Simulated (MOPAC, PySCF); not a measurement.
C16H16 with the pieces (SMILES) C1=CC=CC=CC=CC=CC=CC=CC=C1, neutral singlet in the gas phase. 

Z-matrix (Å, degrees):
```
C
C 1 1.3662
H 2 1.0962 1 120.99
H 1 1.0972 2 114.92 3 172.75
C 2 1.4437 3 119.95 1 160.88
C 5 1.3694 2 124.59 3 -32.59
H 6 1.0965 5 119.51 2 20.05
H 5 1.0972 6 116.19 7 173.95
C 6 1.4409 7 118.08 5 154.06
C 9 1.3710 6 119.90 7 -28.42
H 9 1.0969 10 117.79 6 151.29
H 10 1.0969 9 117.80 11 174.64
C 10 1.4409 12 116.12 9 152.37
C 13 1.3694 10 117.30 12 -25.54
H 13 1.0965 14 119.51 10 154.26
H 14 1.0972 13 116.19 15 173.95
C 14 1.4437 16 114.39 13 156.57
C 17 1.3662 14 116.41 16 -25.17
H 17 1.0962 18 120.99 14 161.53
H 18 1.0972 17 114.92 19 172.75
C 1 1.4487 4 113.00 2 164.39
C 21 1.3636 1 116.45 4 -27.00
H 21 1.0959 22 121.87 1 170.51
H 22 1.0979 21 114.07 23 171.26
C 18 1.4487 20 113.00 17 164.39
C 25 1.3636 18 116.45 20 -27.00
H 25 1.0959 26 121.87 18 170.51
H 26 1.0979 25 114.07 27 171.26
C 22 1.4638 24 111.81 21 175.23
C 29 1.3602 22 117.90 24 -43.65
H 30 1.0961 29 121.22 22 165.29
H 29 1.0961 30 121.22 31 -8.89
```
Charge 0, multiplicity 1.

All levels are single points at this geometry (B3LYP-D3(BJ)/def2-SVP); Pople sets use spherical d functions. Orbital energies aren't observables, and empty levels follow the basis.

PM6 in MOPAC gives gap (eV) = 7.32.

Q: Estimate the gap (eV) from each of these levels: CAM-B3LYP-D3(BJ)/def2-SVP in PySCF; PBE0-D3(BJ)/def2-SVP in PySCF; B3LYP/6-31G* in PySCF; PBE/6-31G* in PySCF; PM7 in MOPAC.

A: 
```csv
level,gap (eV)
CAM-B3LYP-D3(BJ)/def2-SVP in PySCF,5.44
PBE0-D3(BJ)/def2-SVP in PySCF,3.52
B3LYP/6-31G* in PySCF,3.24
PBE/6-31G* in PySCF,2.17
PM7 in MOPAC,7.17
```
